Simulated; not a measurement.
Program: an electronic-structure code. Geometries: PBE0-D4/def2-TZVP. ΔE: electronic, gas phase. CCSD(T)/CBS adds triple-zeta CCSD(T) − MP2 to the extrapolated MP2 energy (def2 sets, frozen cores). DFT in def2-TZVPP. B3LYP here is the variant with VWN-RPA as its local correlation; programs differ in this. For Br outer-core shells are correlated without core-valence functions, which leaves a few kJ/mol of doubt a bond. Scalar relativity is left out up to krypton. One conformer a species, not always the lowest. Close contacts that the SMILES don't draw, and that count in the energies: Al···F 2.14 Å in `FC[BH][AlH2]`.

Consider the redistribution: `N[SiH](Br)CO` + `FC[BH][AlH2]` → `N[SiH](Br)CF` + `OC[BH][AlH2]`.

CCSD(T)/CBS gives +8.3 kcal/mol.

Question: Another level gave +6.4 kcal/mol. Which?
A. B3LYP/def2-TZVPP
B. ωB97X-V/def2-TZVPP
C. r2SCAN/def2-TZVPP
D. HF/def2-TZVPP

Answer: A. B3LYP 6.4, ωB97X-V 8.2, r2SCAN 9.3, HF/def2-TZVPP 3.9 kcal/mol.

Largest T1 diagnostic among the species: 0.013.

In def2-TZVPP, CCSD(T) changes the Hartree–Fock value by +4.2 kcal/mol (the triples alone add +0.9 kcal/mol) and MP2 changes it by +4.6 kcal/mol. The D4 term adds +1.1 kcal/mol with B3LYP and +0.5 kcal/mol with PBE0; it sums over pairs of atoms, weighted by their polarisabilities, and B3LYP, whose exchange is more repulsive, gets the larger term.

CCSD(T)/CBS has its own doubt, a few kJ/mol and more with outer-core shells, so smaller differences from it don't rank the levels.

Wall-clock times of runs on species here (9 to 11 atoms): PBE0-D4/def2-TZVPP single point (4 runs), 2.5 to 6.5 s each on 2 to 4 threads; PBE0-D4/def2-TZVP vibrational analysis (2 runs), 97 s to 2.5 min each on 2 threads. They ran on various AMD EPYC and Arm Neoverse processors. The hosts were shared, so the times are rough. The program was a development build.
